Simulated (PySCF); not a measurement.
Spectrum to structure. Method: PySCF 2.14.0, density-fitted response routines, TDDFT wB97X-D/def2-SVPD, vertical, gas phase, core orbitals frozen in the response. Geometries: PBE0-D3(BJ)/def2-SVP, one conformer each.

```json
{"state": "S1", "E (eV)": "6.49", "f": "0.020", "main configurations (H = HOMO, L = LUMO)": "H-1→L (70%), H→L (16%)"}
{"state": "S2", "E (eV)": "6.53", "f": "0.034", "main configurations (H = HOMO, L = LUMO)": "H→L (65%), H-1→L (16%)"}
{"state": "S3", "E (eV)": "6.60", "f": "0.0072", "main configurations (H = HOMO, L = LUMO)": "H→L+2 (44%), H-1→L+1 (42%)"}
{"state": "S4", "E (eV)": "6.79", "f": "0.0078", "main configurations (H = HOMO, L = LUMO)": "H→L+1 (56%), H-1→L+2 (34%)"}
{"state": "S5", "E (eV)": "7.01", "f": "0.160", "main configurations (H = HOMO, L = LUMO)": "H→L+2 (39%), H-1→L+1 (37%)"}
{"state": "S6", "E (eV)": "7.03", "f": "0.126", "main configurations (H = HOMO, L = LUMO)": "H-1→L+2 (48%), H→L+1 (22%)"}
{"state": "S7", "E (eV)": "7.09", "f": "0.045", "main configurations (H = HOMO, L = LUMO)": "H-2→L (91%)"}
{"state": "S8", "E (eV)": "7.21", "f": "0.037", "main configurations (H = HOMO, L = LUMO)": "H-2→L+1 (82%)"}
{"state": "S9", "E (eV)": "7.25", "f": "0.018", "main configurations (H = HOMO, L = LUMO)": "H-2→L+2 (86%)"}
{"state": "S10", "E (eV)": "7.47", "f": "0.074", "main configurations (H = HOMO, L = LUMO)": "H→L+3 (53%), H→L+4 (34%)"}
```

Triplets computed (Tamm–Dancoff): 5.81, 5.87, 5.97, 6.23 eV.

Problem. Which candidate is it? All have the formula C3H16Si4.
A. `CC(C)[Si]([SiH3])([SiH3])[SiH3]`
B. `C[SiH2][C@H]([SiH3])[SiH2]C[SiH3]`
C. `[SiH3]C[Si@@H](C([SiH3])[SiH3])C`
D. `[SiH3]C[SiH2]C[SiH2]C[SiH3]`

Solution. A. Its S1, at 6.49 eV, is the lowest among the candidates; the nearest of the others has S1 at 7.79 eV. S1 is HOMO-1→LUMO (70%), HOMO→LUMO (16%). Löwdin shares by element: HOMO (one of a set within 0.03 eV) silicon 73% (atoms not listed hold the other 27%); LUMO silicon 60% (atoms not listed hold the other 40%). At the same level the other candidates give, for their lowest levels:
- `C[Si@@H](C[SiH3])C([SiH3])[SiH3]`: 7.89 eV (f 0.040); 8.05 eV (f 0.041); 8.12 eV (f 0.003); 8.21 eV (f 0.008); 8.31 eV (f 0.011); T1 7.60 eV; HOMO -10.18, LUMO 1.77 eV
- `[SiH3]C[SiH2]C[SiH2]C[SiH3]`: 8.01 eV (f 0.140); 8.01 eV (f 0.016); 8.20 eV (f 0.013); 8.23 eV (f 0.016); 8.33 eV (f 0.009); T1 7.70 eV; HOMO -10.21, LUMO 1.83 eV
- `C[SiH2][C@H]([SiH3])[SiH2]C[SiH3]`: 7.79 eV (f 0.025); 7.87 eV (f 0.020); 8.04 eV (f 0.033); 8.08 eV (f 0.018); 8.12 eV (f 0.028); T1 7.55 eV; HOMO -10.24, LUMO 1.65 eV

The values belong to the conformer `[CH3:1][CH:2]([CH3:3])[Si:4]([SiH3:5])([SiH3:6])[SiH3:7]`: C1–C2–Si4–Si5 63°.

Without π bonds the low states are Rydberg-like; a valence basis with one diffuse set may place them up to an eV too high.

Cost: 4 timed runs behind this (TDDFT wB97X-D/def2-SVPD; inputs of 23 atoms) needed 8.2 to 21 min of wall time each, on one thread of Arm Neoverse N1 or Intel Xeon 6975P-C. The hosts were shared, so the times are rough.
